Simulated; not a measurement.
Pu83+, configuration [He] 2s1 2p6 3s1 4f1 (not the ground configuration). Calculated with a radial shooting solver on a logarithmic mesh with Libxc functionals: non-relativistic Kohn-Sham, r2SCAN, spin-polarised, spherical densities, point nucleus; open shells are filled with parallel spins first (spin-orbit coupling, left out, can overturn this in heavy ions); meta-GGA in the generalised Kohn-Sham scheme; relativity is left out, which matters for an element this heavy.

Normalised radial functions P(r) = r R(r), r in bohr:

r	2s down	2p down	4f up
0.001487	0.7996	0.0337	0.0000
0.00186	0.9645	0.0519	0.0000
0.002327	1.1521	0.0794	0.0000
0.002935	1.3670	0.1227	0.0000
0.003672	1.5861	0.1856	0.0000
0.004593	1.8014	0.2782	0.0000
0.005793	1.9944	0.4184	0.0001
0.007247	2.1141	0.6118	0.0003
0.009067	2.1180	0.8798	0.0006
0.01143	1.9352	1.2534	0.0015
0.01431	1.5135	1.7173	0.0035
0.0179	0.8035	2.2767	0.0078
0.02257	-0.2378	2.9202	0.0178
0.02824	-1.4573	3.5254	0.0383
0.03533	-2.7009	3.9933	0.0801
0.04455	-3.7198	4.1785	0.1652
0.05574	-4.1484	3.9468	0.3167
0.07029	-3.8498	3.2644	0.5836
0.08794	-2.9538	2.3207	0.9768
0.11	-1.8226	1.3586	1.4927
0.1387	-0.8397	0.6038	2.0476
0.1736	-0.2874	0.2024	2.3937
0.2172	-0.0664	0.0463	2.3293
0.2739	-0.0087	0.0061	1.7763
0.3426	-0.0007	0.0005	1.0187
0.4286	0.0000	0.0000	0.4064
0.5406	0.0000	0.0000	0.0971
0.6763	0.0000	0.0000	0.0137

2s down (empty): eigenvalue -26253 eV, 1 radial node at r = 0.0215 bohr, <r> = 0.0660 bohr, 90 % of the charge inside 0.101 bohr. 2p down: eigenvalue -25817 eV, 0 radial nodes, <r> = 0.0556 bohr, 90 % of the charge inside 0.0892 bohr. 4f up: eigenvalue -5980.8 eV, 0 radial nodes, <r> = 0.213 bohr, 90 % of the charge inside 0.307 bohr.

The calculation behind this needed 0.07 s on one thread (processor not recorded).
